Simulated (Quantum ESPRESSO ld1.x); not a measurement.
The run below uses ld1.x (Quantum ESPRESSO 7.5).

```
 &input
    zed=102.0,
    iswitch=1,
    rel=2,
    dft='SLA-NOC',
    config='[Xe] 4f14 5d10 5f14 6s1.75 6p6 6f0.25',
    rel_dist='energy',
    verbosity='high',
    lsmall=.true.,
    prefix='ld1',
    max_out_wfc=37,
    file_charge='ld1.rho',
 /
```

Command: `OMP_NUM_THREADS=1 ld1.x < ld1.in > ld1.out`

It prints (banner and zero overlaps left out):

```
     Program LD1 v.7.5 starts

     --------------------------- All-electron run ----------------------------

     dirac relativistic calculation

     atomic number is102.00
     dft =SLA-NOC   lsd =0 sic =0 latt =0  beta=0.20 tr2=1.0E-14
     Exchange-correlation= SLA-NOC
                           (   1   0   0   0   0   0   0)
     mesh =2155 r(mesh) = 100.18587 a.u. xmin = -8.00 dx = 0.00800
     1 Ry =  13.60569312 eV, c = 137.03599908

     n l j   nl                  e(Ry)          e(Ha)          e(eV)
     Spin orbit split results
     1 0 0.5 1S 1( 2.00)  -11017.869807956   -5508.934903978-149905.7554761
     2 0 0.5 2S 1( 2.00)   -2144.115128236   -1072.057564118 -29172.1724552
     2 1 0.5 2P 1( 2.00)   -2073.034423720   -1036.517211860 -28205.0702025
     2 1 1.5 2P 1( 4.00)   -1595.813571933    -797.906785966 -21712.1497412
     3 0 0.5 3S 1( 2.00)    -558.797697076    -279.398848538  -7602.8299843
     3 1 0.5 3P 1( 2.00)    -526.739245393    -263.369622697  -7166.6525287
     3 1 1.5 3P 1( 4.00)    -413.825223096    -206.912611548  -5630.3789920
     4 0 0.5 4S 1( 2.00)    -151.068647899     -75.534323950  -2055.3936638
     4 1 0.5 4P 1( 2.00)    -136.262659574     -68.131329787  -1853.9479303
     4 1 1.5 4P 1( 4.00)    -105.321270133     -52.660635067  -1432.9688808
     3 2 1.5 3D 1( 4.00)    -365.668504706    -182.834252353  -4975.1734598
     3 2 2.5 3D 1( 6.00)    -344.363979521    -172.181989761  -4685.3106280
     5 0 0.5 5S 1( 2.00)     -35.820202793     -17.910101396   -487.3586868
     5 1 0.5 5P 1( 2.00)     -29.653050135     -14.826525067   -403.4503003
     5 1 1.5 5P 1( 4.00)     -21.454002653     -10.727001327   -291.8965764
     4 2 1.5 4D 1( 4.00)     -82.624988495     -41.312494247  -1124.1702378
     4 2 2.5 4D 1( 6.00)     -77.212865418     -38.606432709  -1050.5345520
     4 3 2.5 4F 1( 6.00)     -47.271375766     -23.635687883   -643.1598322
     4 3 3.5 4F 1( 8.00)     -45.749935110     -22.874967555   -622.4595775
     5 2 1.5 5D 1( 4.00)     -12.616118147      -6.308059074   -171.6510319
     5 2 2.5 5D 1( 6.00)     -11.418254177      -5.709127088   -155.3532623
     5 3 2.5 5F 1( 6.00)      -1.705955345      -0.852977673    -23.2107049
     5 3 3.5 5F 1( 8.00)      -1.532589279      -0.766294639    -20.8519394
     6 0 0.5 6S 1( 1.75)      -5.887535183      -2.943767592    -80.1039970
     6 1 0.5 6P 1( 2.00)      -4.048424831      -2.024212415    -55.0816259
     6 1 1.5 6P 1( 4.00)      -2.807804050      -1.403902025    -38.2021202
     6 3 2.5 6F 1( 0.25)      -0.334974726      -0.167487363     -4.5575633
     6 3 3.5 6F 1( 0.00)      -0.333958755      -0.166979377     -4.5437403
     Averaged results
     1 0     1S 1( 2.00)  -11017.869807956   -5508.934903978-149905.7554761
     2 0     2S 1( 2.00)   -2144.115128236   -1072.057564118 -29172.1724552
     2 1     2P 1( 6.00)   -1754.887189195    -877.443594598 -23876.4565617
     3 0     3S 1( 2.00)    -558.797697076    -279.398848538  -7602.8299843
     3 1     3P 1( 6.00)    -451.463230528    -225.731615264  -6142.4701709
     4 0     4S 1( 2.00)    -151.068647899     -75.534323950  -2055.3936638
     4 1     4P 1( 6.00)    -115.635066613     -57.817533307  -1573.2952306
     3 2     3D 1(10.00)    -352.885789595    -176.442894798  -4801.2557607
     5 0     5S 1( 2.00)     -35.820202793     -17.910101396   -487.3586868
     5 1     5P 1( 6.00)     -24.187018481     -12.093509240   -329.0811510
     4 2     4D 1(10.00)     -79.377714649     -39.688857324  -1079.9888263
     4 3     4F 1(14.00)     -46.401981106     -23.200990553   -631.3311152
     5 2     5D 1(10.00)     -11.897399765      -5.948699882   -161.8723702
     5 3     5F 1(14.00)      -1.606889021      -0.803444511    -21.8628389
     6 0     6S 1( 1.75)      -5.887535183      -2.943767592    -80.1039970
     6 1     6P 1( 6.00)      -3.221344310      -1.610672155    -43.8286221
     6 3     6F 1( 0.25)      -0.334394171      -0.167197086     -4.5496645

     final scf error:  4.2E-15 reached in  34 iterations

     Etot =  -73563.339240 Ry,  -36781.669620 Ha,-1000880.218801 eV

     Ekin =   96970.253492 Ry,   48485.126746 Ha, 1319347.511067 eV
     Encl = -196321.740114 Ry,  -98160.870057 Ha,-2671093.349359 eV
     Eh   =   26897.195849 Ry,   13448.597925 Ha,  365954.992595 eV
     Exc  =   -1109.048467 Ry,    -554.524234 Ha,  -15089.373104 eV
```

Run on one thread of a shared host, so times are rough (Intel(R) Xeon(R) Processor @ 2.60GHz): 0.93 s of CPU time, 0.95 s wall, 34 iterations on 2155 mesh points.
